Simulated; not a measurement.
Input:

```yaml
crystal:
  periodic: [false, false, false]
  atoms:
    - { symbol: B, position_ang: [0.0, 0.0, 0.0] }
    - { symbol: H, position_ang: [0.0, 0.0, 1.54] }
    - { symbol: O, position_ang: [1.2211, 0.0, -0.705] }
    - { symbol: H, position_ang: [1.5209, -0.9519, -0.8599] }
    - { symbol: O, position_ang: [-1.2211, 0.0, -0.705] }
    - { symbol: H, position_ang: [-1.7308, -0.8467, -0.4965] }
    - { symbol: F, position_ang: [0.0726, 1.5356, 0.5108] }
    - { symbol: H, position_ang: [0.041, 0.8666, 1.4996] }
basis:
  gaussian: { orbitals: def2-SVP }
hamiltonian:
  xc: b3lyp
  dispersion: d4
relax:
  f_tol: 0.15
  max_steps: 25
  restrain:
    - { distance: [0, 6], at: 1.32, k: 30.0 }
    - { distance: [7, 1], at: 0.66, k: 30.0 }
    - { distance: [0, 1], at: 2.39, k: 30.0 }
    - { distance: [7, 6], at: 2.12, k: 30.0 }
```

Run as:

```bash
$ dft run input.yaml --threads 1 --pin off --max-ram 2048MiB --backend cpu --events-out ev --progress --plain --runs-dir out
```

Hardware: 1 thread of Intel(R) Xeon(R) Platinum 8488C (Sapphire Rapids), on a shared host.

Q: Roughly how long does this run take, and how much memory?

A: 20 s, with a peak of 0.15 GiB, for 8 ionic steps.
